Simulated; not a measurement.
No C, configuration [He] 2s1 (the NIST ground configuration).

Method: non-relativistic Kohn-Sham, LDA (Slater exchange, Perdew-Wang correlation), spin-unpolarised, spherical densities, point nucleus; relativity is left out, which matters for an element this heavy; without spin polarisation the odd electron is poorly described; computed with a radial shooting solver on a logarithmic mesh with Libxc functionals.

Energy parts (Ry):
| part | energy |
|---|---|
| total | -23180.4600 |
| kinetic | 23179.7026 |
| electron-nucleus | -46587.8811 |
| Hartree | 353.6069 |
| exchange-correlation | -125.8885 |

Orbitals (lengths in bohr, moments of r in powers of bohr):
| orbital | occ. | eigenvalue (Ry) | <1/r> |
|---|---|---|---|
| 1s | 2 | -10181.88 | 101.6 |
| 2s | 1 | -2504.807 | 25.15 |
| 2p | 0 | -2490.845 | 25.10 |
| 3s | 0 | -1104.631 | 11.13 |

The highest occupied level is 2s at -34080 eV. The density falls to 0.001 e/bohr^3 at r = 0.22 bohr. Summed over all electrons, <r^2> = 0.004723 bohr^2, which gives a Langevin (diamagnetic) susceptibility term of -0.00374 x 10^-6 cm^3/mol. The electron density at the nucleus is 7.113e+05 e/bohr^3.

The run behind this needed 0.02 s (wall time) on one thread (processor not recorded).
